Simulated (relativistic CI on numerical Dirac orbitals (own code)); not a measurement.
**Calculated levels, At LXXVI**

These numbers are calculated, not measured: Dirac-Coulomb-Breit CI, KLI orbitals optimised for each configuration, QED by a radiative potential, unscaled Slater integrals (own radial code, finite nucleus).

Configurations in the expansion (outside the closed core 1s2): 2s2.2p6, 2s2.2p5.3s, 2s2.2p5.3p, 2s2.2p5.3d, 2s.2p6.3s, 2s.2p6.3p, 2s.2p6.3d, 2s2.2p5.4s, 2s2.2p5.4p, 2s2.2p5.4d, 2s2.2p5.4f, 2s2.2p4.3s2, 2s2.2p4.3s.3p, 2s2.2p5.5s, 2s2.2p4.3s.3d, 2s2.2p5.5p, 2s2.2p4.3p2, 2s2.2p5.5d, 2s.2p6.4s, 2s2.2p5.5f, 2s2.2p5.5g, 2s.2p6.4p, 2s2.2p4.3p.3d, 2s.2p6.4d, 2s.2p6.4f, 2s.2p5.3s2, 2s2.2p4.3d2, 2s.2p5.3s.3p, 2s.2p5.3s.3d, 2s.2p5.3p2, 2s.2p6.5s, 2s.2p5.3p.3d, 2s.2p6.5p, 2s.2p6.5d, 2s.2p6.5f, 2s.2p6.5g. Levels of other configurations are missing.

| No. | Configuration | Term | J | E (Ry) | % | Next component (%) | Landé g | Lifetime (s) |
| --- | --- | --- | --- | --- | --- | --- | --- | --- |
| 1 | 2s2.2p6 | 1S | 0 | 0.00 | 100 |  |  |  |
| 2 | 2s2.2p5.3s | 3P° | 2 | 808.95 | 100 |  | 1.459 | 6.35e-11 |
| 3 | 2s2.2p5.3s | 1P° | 1 | 809.73 | 66 | 34 3P° | 1.115 | 3.20e-15 |
| 4 | 2s2.2p5.3p | 3P | 1 | 822.73 | 50 | 31 3S | 1.460 | 5.33e-12 |
| 5 | 2s2.2p5.3p | 3D | 2 | 822.80 | 50 | 33 1D | 1.124 | 4.46e-13 |
| 6 | 2s2.2p5.3p | 3D | 3 | 876.93 | 100 |  | 1.300 | 1.58e-13 |
| 7 | 2s2.2p5.3p | 1P | 1 | 876.99 | 56 | 36 3S | 1.292 | 1.62e-13 |
| 8 | 2s2.2p5.3p | 3P | 2 | 878.12 | 67 | 33 1D | 1.301 | 1.13e-13 |
| 9 | 2s2.2p5.3p | 1S | 0 | 883.27 | 64 | 36 3P |  | 1.20e-13 |
| 10 | 2s2.2p5.3d | 3P° | 0 | 890.92 | 100 |  |  | 2.23e-13 |
| 11 | 2s2.2p5.3d | 3F° | 3 | 891.69 | 54 | 40 1F° | 1.034 | 2.16e-13 |
| 12 | 2s2.2p5.3d | 3P° | 1 | 891.78 | 62 | 35 3D° | 1.101 | 4.07e-15 |
| 13 | 2s2.2p5.3d | 3D° | 2 | 892.50 | 54 | 19 1D° | 1.040 | 2.08e-13 |
| 14 | 2s2.2p5.3d | 3F° | 4 | 903.50 | 100 |  | 1.221 | 3.01e-12 |
| 15 | 2s2.2p5.3d | 1D° | 2 | 904.18 | 48 | 42 3P° | 1.185 | 1.35e-12 |
| 16 | 2s2.2p5.3d | 3D° | 3 | 905.04 | 71 | 27 1F° | 1.212 | 2.79e-12 |
| 17 | 2s2.2p5.3d | 1P° | 1 | 907.50 | 63 | 22 3P° | 1.037 | 1.99e-16 |
| 18 | 2s2.2p5.3s | 3P° | 0 | 1004.44 | 100 |  |  | 4.77e-12 |
| 19 | 2s2.2p5.3s | 3P° | 1 | 1004.69 | 66 | 34 1P° | 1.285 | 1.23e-14 |
| 20 | 2s2.2p5.3p | 3D | 1 | 1017.67 | 74 | 22 1P | 0.619 | 4.09e-12 |
| 21 | 2s2.2p5.3p | 3P | 0 | 1022.23 | 64 | 36 1S |  | 1.09e-12 |
| 22 | 2s.2p6.3s | 3S | 1 | 1048.89 | 99 |  | 1.950 | 1.15e-14 |
| 23 | 2s.2p6.3s | 1S | 0 | 1052.25 | 100 |  |  | 1.23e-14 |
| 24 | 2s.2p6.3p | 3P° | 1 | 1062.94 | 67 | 33 1P° | 1.287 | 1.00e-15 |
| 25 | 2s.2p6.3p | 3P° | 0 | 1063.03 | 100 |  |  | 1.16e-14 |
| 26 | 2s2.2p5.3p | 3D | 2 | 1072.79 | 50 | 33 1D | 1.135 | 1.07e-13 |
| 27 | 2s2.2p5.3p | 3P | 1 | 1072.90 | 50 | 29 3S | 1.494 | 1.32e-13 |
| 28 | 2s2.2p5.3d | 3F° | 2 | 1087.22 | 74 | 20 1D° | 0.735 | 2.03e-13 |
| 29 | 2s2.2p5.3d | 3D° | 1 | 1089.19 | 49 | 34 1P° | 0.827 | 3.23e-16 |
| 30 | 2s2.2p5.3d | 3P° | 2 | 1099.65 | 47 | 36 3D° | 1.278 | 9.87e-13 |

Energies count from the lowest computed level; ° marks odd parity; lifetimes are radiative, by E1, M1, E2, M2 decay to levels of this space only.

The mean weight of the leading LS term, summed over parents, in these 30 levels is 71 %, and that of the leading jj configuration (from the same eigenvectors) 100 %, so jj coupling describes them better and the LS labels are nominal.

At this charge energies of transitions that change n are usually good to better than 1 %, and those within a shell (Δn = 0) to a few per cent.

LS names give the leading component of a level, which can be under half, so a name can repeat, a term be missing and a line seem to break the LS rules.

Timing: the run behind this needed 3.2 s (wall time) on one thread (processor not recorded).
